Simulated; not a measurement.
Ga(S2COMe)3 (C₆H₉GaO₃S₆). Charge 0, multiplicity 1. Geometry r2SCAN-D4/def2-SVP, basis def2-TZVP.

```xyz
25

Ga    0.5889    0.1979   -0.0911
S     1.2144    2.4008    0.6949
C    -0.3704    2.8004    0.2022
O    -0.7367    4.0594    0.3701
C    -2.0466    4.4667   -0.0320
S    -1.4047    1.6194   -0.4671
H    -2.1096    5.5353    0.2036
H    -2.1836    4.2978   -1.1109
H    -2.8094    3.9003    0.5241
S     2.4482   -1.0222    0.8649
C     1.3623   -1.2522    2.1620
O     1.8197   -1.9381    3.1953
C     0.9690   -2.1548    4.3234
S    -0.2217   -0.6199    2.1017
H     1.5666   -2.7322    5.0381
H     0.6636   -1.1920    4.7605
H     0.0723   -2.7178    4.0221
S     1.4579    0.4033   -2.3409
C     0.5498   -1.0189   -2.6003
O     0.5952   -1.5292   -3.8188
C    -0.1344   -2.7247   -4.1049
S    -0.3588   -1.7214   -1.3379
H     0.0590   -2.9437   -5.1613
H     0.2188   -3.5486   -3.4663
H    -1.2097   -2.5656   -3.9314
```

```tsv
run	HOMO (eV)	LUMO (eV)
A	-6.49	-1.66
B	-5.60	-2.27
C	-5.87	-2.19
D	-9.19	0.59
E	-5.54	-2.18
F	-6.73	-1.49
```

LC-ωPBE has ω = 0.4 bohr⁻¹. B3LYP takes the VWN-RPA correlation. Single mean-field runs in def2-TZVP are fitted with def2-universal-jkfit.

**Question.** The runs used B3LYP, LC-ωPBE, PBE, PBE0, r2SCAN, revPBE. Estimate which is which.

**Answer.** A B3LYP (20 % exact exchange); B PBE (0 % exact exchange); C r2SCAN (0 % exact exchange); D LC-ωPBE (range-separated); E revPBE (0 % exact exchange); F PBE0 (25 % exact exchange). Exact exchange lowers occupied and raises empty levels; among semilocal functionals meta-GGAs tend to open the gap a little, and such runs are hard to tell apart. The gap grows from 3.34 eV (PBE) to 9.78 eV (LC-ωPBE).

Timing: 6 timed runs behind this (inputs of 25 atoms) needed 4.3 to 8 s of wall time each (median 5.5 s), on one NVIDIA H100 GPU, with 2 threads of AMD EPYC 7R13. Among them: r2SCAN-D4/def2-TZVP single point, 5.5 s; LC-wPBE/def2-TZVP single point, 6 s. Launch command: `dft run in.yaml --threads 2 --pin off --events-out ev --progress --plain --max-ram 20480MiB --backend cuda --devices 0, --max-vram 18GiB`. Each time covers all that its run computed. The hosts and some GPUs were shared, so the times are rough. The program was a development build.
